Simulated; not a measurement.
Reactions of C2H7BO3 (`CCOB(O)O`).

Computed with an electronic-structure code on PBE0-D4/def2-TZVP structures; ΔE is electronic, products minus reactants. CCSD(T)/CBS is the MP2 limit (def2-TZVPP, def2-QZVPP) plus CCSD(T) − MP2 in def2-TZVPP, frozen cores. This one scheme is used for every species. Functionals use def2-TZVPP. For Ge, Se outer-core shells are correlated without core-valence functions, which leaves a few kJ/mol of doubt a bond. Scalar relativity is left out up to krypton. Each species was taken in one conformer, which may not be the lowest.

| reaction | ωB97X-V (eV) |
| --- | --- |
| `CCOB(O)O` + `N#CC1=CCC=C1` → `OB(O)C1=CCC=C1` + `CCOC#N` | 1.75 |
| `CCOB(O)O` + `F[SiH2][SiH2]Cl` → `OB(O)[SiH2]F` + `CCO[SiH2]Cl` | 0.38 |
| `CCOB(O)O` + `O[SiH](Cl)[GeH3]` → `CO[SiH](Cl)[GeH3]` + `COB(O)O` | 0.71 |
| `CCOB(O)O` + `N=C[SeH]` → `CC[Se]C=N` + `OB(O)O` | -0.45 |
| `CCOB(O)O` + `O[Si](Cl)(Cl)Cl` → `OB(O)O[Si](Cl)(Cl)Cl` + `CCO` | 0.03 |
| `CCOB(O)O` + H₂S → `OB(O)S` + `CCO` | 0.77 |
| `CCOB(O)O` + `C[SeH]` → `C[Se]B(O)O` + `CCO` | 0.77 |
| `CCOB(O)O` + `C=N` → `C=NCC` + `OB(O)O` | -0.32 |
| `CCOB(O)O` + `CC[Se]C` → `C[Se]B(O)O` + `CCOCC` | 1.03 |
| `CCOB(O)O` + `CC[SeH]` → `CC[Se]B(O)O` + `CCO` | 0.76 |

**Question.** Give the CCSD(T)/CBS values in the same order. (Best estimate.)

**Answer.** The program gave: 1.84, 0.38, 0.77, -0.56, 0.03, 0.77, 0.73, -0.36, 1.09, 0.72 eV.

Largest T1 diagnostic: 0.013, for `OB(O)[SiH2]F`.

Wall-clock times of runs on species here (3 to 15 atoms): PBE0-D4/def2-TZVPP single point (26 runs), 0.25 to 13 s each on 2 to 4 threads, plus one NVIDIA H100 GPU for 4 of the runs; PBE0-D4/def2-TZVP vibrational analysis (16 runs), 2.9 s to 5.1 min each on 2 to 4 threads. They ran on various AMD EPYC, Arm Neoverse and Intel Xeon processors (where recorded). Some hosts and some GPUs were shared, so the times are rough. The program was a development build.
